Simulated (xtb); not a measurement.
xtb input (GFN2-xTB):

```bash
xtb mol.xyz --gfn 2 --ohess tight --chrg 0 --uhf 0
```
mol.xyz:
```
20

C      3.68081274     0.10610555     0.43193887
C      2.39662965     0.25704526    -0.32530668
C      1.23809702    -0.46700182     0.40486924
Si    -0.47771252    -0.36602216    -0.43365692
Si    -2.06646931    -1.45702273     0.82916893
Si    -1.14640574     1.88638010    -0.70335919
H      4.52391814     0.58813232    -0.16252299
H      3.95392075    -0.91305298     0.47266218
H      3.65178736     0.54981907     1.39047543
H      2.42745705    -0.18149026    -1.34127989
H      2.08078414     1.29873362    -0.37801089
H      1.10717249    -0.05898198     1.44801608
H      1.44489845    -1.55349710     0.56608766
H     -0.40466888    -1.02691077    -1.78008344
H     -2.25839528    -0.79250607     2.11944371
H     -1.76096765    -2.88673771     1.06795227
H     -3.37903840    -1.43151292     0.07772889
H     -0.19300529     2.61164694    -1.63593314
H     -2.45156578     1.94407013    -1.33340788
H     -1.10832093     2.56345295     0.58975575
```

Output:

```
           -------------------------------------------------
          |                Calculation Setup                |
           -------------------------------------------------

           -------------------------------------------------
          |                 G F N 2 - x T B                 |
           -------------------------------------------------

        Reference                      10.1021/acs.jctc.8b01176
      * Hamiltonian:
        H0-scaling (s, p, d)           1.850000    2.230000    2.230000
        zeta-weighting                 0.500000
      * Dispersion:
        s8                             2.700000
        a1                             0.520000
        a2                             5.000000
        s9                             5.000000
      * Repulsion:
        kExp                           1.500000    1.000000
        rExp                           1.000000
      * Coulomb:
        alpha                          2.000000
        third order                    shell-resolved
        anisotropic                    true
        a3                             3.000000
        a5                             4.000000
        cn-shift                       1.200000
        cn-exp                         4.000000
        max-rad                        5.000000

          ...................................................
          :                      SETUP                      :
          :.................................................:
          :  # basis functions                  56          :
          :  # atomic orbitals                  53          :
          :  # shells                           29          :
          :  # electrons                        38          :
          :  max. iterations                   250          :
          :  Hamiltonian                  GFN2-xTB          :
          :  restarted?                      false          :
          :  GBSA solvation                  false          :
          :  PC potential                    false          :
          :  electronic temp.          300.0000000     K    :
          :  accuracy                    1.0000000          :
          :  -> integral cutoff          0.2500000E+02      :
          :  -> integral neglect         0.1000000E-07      :
          :  -> SCF convergence          0.1000000E-05 Eh   :
          :  -> wf. convergence          0.1000000E-03 e    :
          :  Broyden damping             0.4000000          :
          :  net charge                          0          :
          :  unpaired electrons                  0          :
          ...................................................

 iter      E             dE          RMSdq      gap      omega  full diag
   1    -18.7891496 -0.187891E+02  0.442E+00    4.16       0.0  T
   2    -18.9262565 -0.137107E+00  0.199E+00    3.85       1.0  T
   3    -18.9276955 -0.143909E-02  0.131E+00    3.82       1.0  T
   4    -18.9272862  0.409393E-03  0.463E-01    3.86       1.0  T
   5    -18.9281335 -0.847380E-03  0.327E-01    3.85       1.0  T
   6    -18.9283368 -0.203242E-03  0.219E-01    3.86       1.0  T
[...]
eigval :      733.09   737.49   772.70   800.99   813.08   820.46
eigval :      823.69   833.67   840.93   951.68  1010.43  1076.33
eigval :     1115.12  1231.71  1247.14  1288.90  1353.03  1414.75
eigval :     1490.86  1499.20  1504.19  1507.19  2069.44  2213.61
eigval :     2223.25  2226.53  2227.66  2232.87  2240.07  2943.11
eigval :     2955.06  2965.20  2972.92  3023.97  3025.85  3031.77
 reduced masses (amu)
   1: 11.21   2: 17.02   3: 21.03   4: 23.31   5: 21.56   6: 22.72   7:  1.28   8:  5.16
   9:  9.18  10:  9.68  11: 15.84  12: 20.32  13: 15.16  14: 12.69  15:  2.02  16: 14.29
  17: 13.97  18:  4.40  19:  4.92  20:  5.58  21: 12.66  22: 22.44  23:  3.76  24:  3.44
  25:  4.43  26: 12.24  27:  3.79  28:  3.31  29:  1.86  30:  1.87  31:  1.82  32:  1.94
  33:  3.08  34:  6.49  35:  2.16  36:  8.35  37:  7.99  38:  4.61  39:  3.96  40:  1.99
  41:  4.55  42:  3.14  43:  1.91  44:  1.79  45:  1.53  46:  1.68  47:  1.86  48:  2.00
  49:  2.06  50:  2.09  51:  1.63  52:  1.54  53:  1.80  54:  1.92  55:  1.93  56:  1.53
  57:  1.55  58:  1.96  59:  1.94  60:  1.25
 IR intensities (km·mol⁻¹)
   1:  0.02   2:  0.01   3:  0.01   4:  0.01   5:  0.00   6:  0.00   7:  0.01   8:  0.06
   9:  0.24  10:  0.33  11:  1.17  12:  1.81  13:  5.20  14:  7.22  15:  0.07  16: 10.64
  17: 13.69  18: 19.32  19:  0.62  20: 50.43  21: 14.98  22:  2.45  23:406.89  24:139.41
  25:163.57  26: 29.18  27:720.99  28:223.73  29: 91.71  30:190.22  31: 56.19  32:252.97
  33:  2.45  34:  4.13  35: 16.18  36:  5.37  37: 23.71  38:  0.51  39:  2.18  40:  0.52
  41:  5.13  42:  1.05  43:  0.44  44:  1.39  45:  3.15  46:  0.69  47:253.36  48:111.80
  49:260.03  50:581.24  51: 76.22  52:275.69  53:492.70  54:  6.86  55: 84.22  56: 26.71
Molecule has no symmetry elements
It seems to be the C1 point group
  57: 38.91  58: 51.67  59: 50.15  60: 31.69
 Raman intensities (Ä⁴*amu⁻¹)
   1:  0.00   2:  0.00   3:  0.00   4:  0.00   5:  0.00   6:  0.00   7:  0.00   8:  0.00
   9:  0.00  10:  0.00  11:  0.00  12:  0.00  13:  0.00  14:  0.00  15:  0.00  16:  0.00
  17:  0.00  18:  0.00  19:  0.00  20:  0.00  21:  0.00  22:  0.00  23:  0.00  24:  0.00
  25:  0.00  26:  0.00  27:  0.00  28:  0.00  29:  0.00  30:  0.00  31:  0.00  32:  0.00
  33:  0.00  34:  0.00  35:  0.00  36:  0.00  37:  0.00  38:  0.00  39:  0.00  40:  0.00
  41:  0.00  42:  0.00  43:  0.00  44:  0.00  45:  0.00  46:  0.00  47:  0.00  48:  0.00
  49:  0.00  50:  0.00  51:  0.00  52:  0.00  53:  0.00  54:  0.00  55:  0.00  56:  0.00
  57:  0.00  58:  0.00  59:  0.00  60:  0.00
 output can be read by thermo (or use thermo option).
 writing <g98.out> molden fake output.
 recommended (thermochemical) frequency scaling factor: 1.0
           -------------------------------------------------
          |             Thermodynamic Functions             |
           -------------------------------------------------

c1  symmetry found (for desy threshold:  0.10E+00) used in thermo

          ...................................................
          :                      SETUP                      :
          :.................................................:
          :  # frequencies                          54      :
          :  # imaginary freq.                       0      :
          :  linear?                             false      :
          :  only rotor calc.                    false      :
          :  symmetry                               c1      :
          :  rotational number                       1      :
          :  scaling factor                  1.0000000      :
          :  rotor cutoff                   50.0000000 cm⁻¹ :
          :  imag. cutoff                  -20.0000000 cm⁻¹ :
          :.................................................:

    mode    ω/cm⁻¹     T·S(HO)/kcal·mol⁻¹    T·S(FR)/kcal·mol⁻¹   T·S(vib)
   ------------------------------------------------------------------------
       1     22.84    -1.89942 (  4.17%)    -1.28825 ( 95.83%)    -1.31374
       2     51.34    -1.42068 ( 52.65%)    -1.04851 ( 47.35%)    -1.24445
       3     60.42    -1.32477 ( 68.08%)    -1.00030 ( 31.92%)    -1.22120
       4     74.00    -1.20572 ( 82.75%)    -0.94028 ( 17.25%)    -1.15994
       5     84.70    -1.12669 ( 89.17%)    -0.90029 ( 10.83%)    -1.10217
       6     91.94    -1.07883 ( 91.96%)    -0.87601 (  8.04%)    -1.06252
       7    159.96    -0.76037 ( 99.05%)    -0.71199 (  0.95%)    -0.75991
       8    223.30    -0.57609 ( 99.75%)    -0.61319 (  0.25%)    -0.57618
       9    234.38    -0.55014 ( 99.79%)    -0.59884 (  0.21%)    -0.55024
   ------------------------------------------------------------------------

   temp. (K)  partition function   enthalpy   heat capacity  entropy
                                   cal/mol     cal/K/mol   cal/K/mol   J/K/mol
 298.15  VIB  0.800E+05             6154.080     35.592     39.883
         ROT  0.776E+06              888.752      2.981     29.932
         INT  0.621E+11             7042.832     38.573     69.816
         TR   0.151E+28             1481.254      4.968     40.581
         TOT                        8524.0862    43.5408   110.3966   461.8992

       T/K    H(0)-H(T)+PV         H(T)/Eh          T*S/Eh         G(T)/Eh
   ------------------------------------------------------------------------
    298.15    0.135840E-01    0.162508E+00    0.524530E-01    0.110055E+00
   ------------------------------------------------------------------------

         :::::::::::::::::::::::::::::::::::::::::::::::::::::
         ::                  THERMODYNAMIC                  ::
         :::::::::::::::::::::::::::::::::::::::::::::::::::::
         :: total free energy         -18.609132083987 Eh   ::
         ::.................................................::
         :: total energy              -18.719187088304 Eh   ::
         :: zero point energy           0.148923975404 Eh   ::
Note: The following floating-point exceptions are signalling: IEEE_UNDERFLOW_FLAG IEEE_DENORMAL
normal termination of xtb
         :: G(RRHO) w/o ZPVE           -0.038868971087 Eh   ::
         :: G(RRHO) contrib.            0.110055004317 Eh   ::
         :::::::::::::::::::::::::::::::::::::::::::::::::::::

optimized geometry written to: xtbopt.xyz

           -------------------------------------------------
          | TOTAL ENERGY              -18.719187088304 Eh   |
          | TOTAL ENTHALPY            -18.556679116806 Eh   |
          | TOTAL FREE ENERGY         -18.609132083987 Eh   |
          | GRADIENT NORM               0.000223951962 Eh/α |
          | HOMO-LUMO GAP               3.910139401439 eV   |
           -------------------------------------------------

------------------------------------------------------------------------
------------------------------------------------------------------------
 total:
 SCF:
 ANC optimizer:
 analytical hessian:
```
